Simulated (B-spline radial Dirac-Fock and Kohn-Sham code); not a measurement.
# Core and valence levels of Ac⁶⁶⁺

System: the Ac⁶⁶⁺ ion, configuration 1s2 2s2 2p6 3s2 3p6 3d5; nuclear rms radius 5.6697 fm (A = 227).

The computed values come from a radial finite-basis atomic code: multi-electron Dirac-Fock with separately optimised hole states, Breit and Lamb-shift corrections added in first order. No correlation. Energies are counted from the vacuum level.

All terms are in eV, carry their sign (relaxation lowers the binding energy) and add up to the binding energy; ⟨r⟩ is the mean radius of the orbital in the initial state.

```csv
subshell,−ε (Koopmans),relaxation,Gaunt,retardation,QED,binding energy,⟨r⟩ (bohr)
K (1s),112399.7,-48.20,-472.96,45.16,-227.99,111695.7,0.014
L1 (2s),24751.7,-14.41,-57.40,4.31,-37.48,24646.7,0.059
L2 (2p1/2),24022.0,-18.42,-94.48,8.57,-2.60,23915.1,0.048
L3 (2p3/2),20732.2,-14.56,-60.49,13.75,-4.94,20665.9,0.058
M1 (3s),9338.5,-2.07,-13.63,1.26,-9.69,9314.4,0.149
M2 (3p1/2),9028.9,-2.62,-22.09,2.05,-1.09,9005.2,0.139
M3 (3p3/2),8196.8,-1.95,-14.31,3.58,-1.58,8182.6,0.154
"M4,5 (3d)",7683.1,-2.72,-8.38,1.41,0.20,7673.6,0.137
```

For the deepest level, K (1s), the Breit terms make up -0.383 % of the binding energy, QED -0.204 % and orbital relaxation -0.043 %.

Going to the tabulated ground configuration of the next ion removes an electron from M4,5 (3d), computed at 7673.6 eV. NIST lists 7600 ± 40 eV as the ionisation energy of this species (theoretical), -73.58 eV from the computed value. Where a p, d or f shell is open in either ion the computed value averages over both j values and all terms, while the table refers to the lowest levels; that difference holds spin-orbit splitting (largest in heavy or highly charged ions), term energies where several electrons share open shells, and correlation, and it can reach 10 % or more.
